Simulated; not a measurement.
All-electron atom: Cl2+ in [Ne] 3s2 3p2 4s1 (not the ground configuration).

Calculated with a radial shooting solver on a logarithmic mesh with Libxc functionals: scalar-relativistic Kohn-Sham, PBEsol, spin-polarised, spherical densities, point nucleus; open shells are filled with parallel spins first.

Energy parts (hartree):
part                       energy
total                  -458.61553
kinetic                 460.69545
electron-nucleus      -1076.63263
Hartree                 183.67940
exchange-correlation    -26.35774

Orbitals (lengths in bohr, moments of r in powers of bohr; <r^-3> diverges for s and p1/2):
orbital,occ.,eigenvalue (hartree),<r^4>,<r>,<r^-3>
1s up,1,-102.3221,0.0003215,0.09106,-
1s down,1,-102.3034,0.0003213,0.09105,-
2s up,1,-10.59354,0.09903,0.4441,-
2s down,1,-10.57493,0.09824,0.4438,-
2p up,3,-8.36918,0.09014,0.4062,102.8
2p down,3,-8.34451,0.08918,0.4058,102.7
3s up,1,-1.90275,8.007,1.403,-
3s down,1,-1.78116,8.278,1.410,-
3p up,2,-1.40114,12.36,1.533,11.00
3p down,0,-1.28360,13.13,1.549,10.86
4s up,1,-0.57003,268.1,3.490,-

The highest occupied level is 4s up at -15.511 eV. The configuration is held as typed, so some empty levels lie below it. Spin moment in Bohr magnetons: 3. The density falls to 0.001 e/bohr^3 at r = 4.35 bohr.

Timing: the calculation behind this needed 0.11 s (wall time) on one thread (processor not recorded).
